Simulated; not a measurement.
Z-matrix (Å, degrees):
```
Si
Si 1 2.3489
Si 1 2.3503 2 108.75
Si 1 2.3506 2 108.89 3 -119.84
Si 1 2.3507 2 109.27 3 119.99
Si 4 2.3511 1 109.27 2 -179.59
O 6 1.7022 4 104.47 1 179.33
H 7 0.9747 6 114.29 4 179.80
Si 5 2.3578 1 109.13 2 -178.93
H 9 1.5116 5 109.16 1 179.84
Si 4 2.3578 1 110.10 2 60.56
H 11 1.5102 4 108.68 1 178.99
Si 3 2.3578 1 109.03 2 -179.73
H 13 1.5116 3 109.25 1 179.05
Si 4 2.3580 1 109.91 2 -59.76
H 15 1.5102 4 108.88 1 179.54
Si 2 2.3582 1 110.11 3 61.05
H 17 1.5113 2 108.75 1 179.30
Si 5 2.3582 1 109.27 2 -58.78
H 19 1.5118 5 108.89 1 179.47
Si 13 2.3585 14 109.76 3 -123.84
H 21 1.5035 13 112.60 14 50.53
H 21 1.5109 22 107.94 13 118.31
Si 19 2.3586 20 109.71 5 -122.92
H 24 1.5036 19 112.52 20 50.62
H 24 1.5108 25 107.96 22 -176.83
Si 3 2.3588 1 109.20 2 60.26
H 27 1.5117 3 108.75 1 179.13
Si 5 2.3590 1 109.49 2 61.29
H 29 1.5117 5 108.77 1 178.95
Si 15 2.3591 16 109.98 4 -123.13
H 31 1.5037 15 112.51 16 49.66
H 31 1.5110 32 107.87 15 118.46
Si 2 2.3591 1 109.42 3 -179.27
H 34 1.5150 2 108.48 1 178.75
Si 34 2.3590 35 109.86 2 -123.22
H 36 1.5037 34 112.35 35 49.78
H 36 1.5109 37 107.93 34 118.26
Si 3 2.3592 1 109.47 2 -59.79
H 39 1.5118 3 108.55 1 179.91
Si 29 2.3593 30 109.65 5 -122.69
H 41 1.5040 29 112.56 30 49.41
H 41 1.5109 42 107.79 29 118.38
Si 17 2.3594 18 109.90 2 -122.64
H 44 1.5035 17 112.62 18 49.34
H 44 1.5109 45 107.92 17 118.48
Si 11 2.3595 12 110.12 4 124.17
H 47 1.5038 11 112.75 12 -49.53
H 47 1.5110 48 107.85 39 117.91
Si 11 2.3598 12 109.96 4 -123.00
H 50 1.5041 11 112.41 12 49.16
H 50 1.5110 51 107.80 37 -175.45
Si 9 2.3617 10 109.52 5 -122.27
H 53 1.5047 9 112.10 10 48.93
H 53 1.5131 54 107.25 32 -174.36
Si 13 2.3628 14 109.56 3 123.57
H 56 1.5046 13 112.31 14 -49.05
H 56 1.5132 57 107.26 48 -177.90
Si 27 2.3630 28 108.98 3 -123.51
H 59 1.5033 27 112.28 28 50.01
H 59 1.5105 60 108.15 45 -176.77
Si 59 2.3558 60 112.75 45 -57.91
O 62 1.7014 59 107.37 60 -47.84
H 63 0.9752 62 113.43 59 178.31
Si 19 2.3632 20 109.72 5 124.76
H 65 1.5054 19 112.21 20 -50.19
H 65 1.5114 66 107.44 42 -174.14
```
Charge 0, spin multiplicity 1.

Problem. What is the computed vertical electron affinity (Delta-SCF), LUMO and dipole moment (PBE0-D3(BJ)/def2-SVP // PBE-D3(BJ)/def2-SVP)?

Solution. 
vertical electron affinity (Delta-SCF): 1.03 eV
LUMO: -1.90 eV
dipole moment: 1.53 D
